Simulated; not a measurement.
## Energy profile

The step: CH₃FGe ([CH3][Ge][F]) + CH₄ → C₂H₆Ge ([CH3][Ge][CH3]) + HF; bonds formed: Ge1–C5, F2–H3; bonds broken: Ge1–F2, H3–C5 (atoms numbered as in the saddle structure below).

```xyz
11
angstrom
Ge -1.0456 -0.2362 0.7972
F -0.1584 -1.9880 0.0421
H -0.2643 -1.1370 -0.6916
C 0.7171 0.4480 1.4233
C -0.6157 0.1060 -1.3219
H 0.9258 0.0393 2.4156
H 0.6579 1.5372 1.5250
H 1.5433 0.1987 0.7559
H -0.6166 1.1794 -1.0968
H 0.3213 -0.0395 -1.8791
H -1.4647 -0.1080 -1.9697
```

Electronic energies by CCSD(T) at an estimated basis limit (MP2 extrapolated from triple and quadruple zeta, plus CCSD(T) − MP2 in triple zeta), on PBE0-D4/def2-TZVP structures; C$_{2}$H$_{7}$FGe, singlet; no counterpoise correction. Computed with an electronic-structure code (basis: def2-TZVPP and def2-QZVPP); correlated methods freeze the cores. Filled d shells of the heavier atoms are correlated. The def2 sets are not built for correlating such inner shells, so the correlated values are less sure here. Extrapolation: Hartree–Fock as exp(−7.88 √X), correlation as X^−2.97.

Problem. Give the profile in kcal/mol, counted from the separated reactants. (Judge from chemistry; the value comes from the calculation.)

Solution. The calculation gives:
```json
{"point": "separated: CH$_{3}$FGe (linked as [CH3][Ge][F]; Ge1, F2, C4, H6, H7, H8; singlet) + CH$_{4}$ (H3, C5, H9, H10, H11; singlet)", "kcal/mol": "0.00"}
{"point": "start structure", "kcal/mol": "-2.08"}
{"point": "saddle", "kcal/mol": "39.36"}
{"point": "end structure", "kcal/mol": "27.55"}
{"point": "separated: C$_{2}$H$_{6}$Ge (linked as [CH3][Ge][CH3]; Ge1, C4, C5, H6, H7, H8, H9, H10, H11; singlet) + HF (F2, H3; singlet)", "kcal/mol": "31.19"}
```

T1 diagnostic: at most 0.014. The restricted Hartree–Fock reference is unstable towards an unrestricted one at one or more of these structures.

For scale, one of the runs: CCSD(T)/def2-TZVPP, 239 basis functions, launched by `dft run in.yaml --threads 8 --pin off --events-out ev --progress --plain --max-ram 19148MiB`. Time: 86 s of wall clock on 8 CPU threads of an Arm Neoverse V1; the host was shared. Peak host memory: 4.8 GiB.
